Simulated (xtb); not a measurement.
Cl2Sr (SMILES [Cl][Sr][Cl]), singlet, at a GFN2-xTB geometry (such geometries of metal compounds can be far from the true shape), atoms displaced at random by about 0.06 Å a coordinate; GFN2-xTB in xtb.

This input is right and runs as meant.

xtb was given this input:
```
$ xtb mol.xyz --gfn 2 --chrg 0 --uhf 0 --opt --json

# file mol.xyz
3

Sr     0.26202959    -0.70735619     0.07838954
Cl     1.23364835     1.09428625    -1.44671082
Cl    -1.72048689     0.31707817     1.26535590
```

It converges to -9.68117 Eh.

Edit:
```diff
-$ xtb mol.xyz --gfn 2 --chrg 0 --uhf 0 --opt --json
+$ xtb mol.xyz --gfn 3 --chrg 0 --uhf 0 --opt --json
```

**Question.** What happens when this is run?

**Answer.** --gfn 3 names no method. The program accepts it and gives the same energy as the correct input, -9.68117 Eh, so here the slip does no harm.

Edit:
```diff
-$ xtb mol.xyz --gfn 2 --chrg 0 --uhf 0 --opt --json
+$ xtb mol.xyz --gfn 2 --chrg 0 --uhf 0 --opt --alpb dfm --json
```

**Question.** What does the program do after this edit?

**Answer.** The solvent name is misspelt. The program stops before any SCF cycle: `-1- solv_model_loadInternalParam: solvent: 'dfm' is not parametrized`.

Edit:
```diff
-$ xtb mol.xyz --gfn 2 --chrg 0 --uhf 0 --opt --json
+$ xtb mol.xyz --gfn 2 --chrg 0 --uhf 0 --opt --optimise --json
```

**Question.** Predict the outcome of the edited job.

**Answer.** An option is misspelt. The program ignores the option; the run is otherwise unchanged.
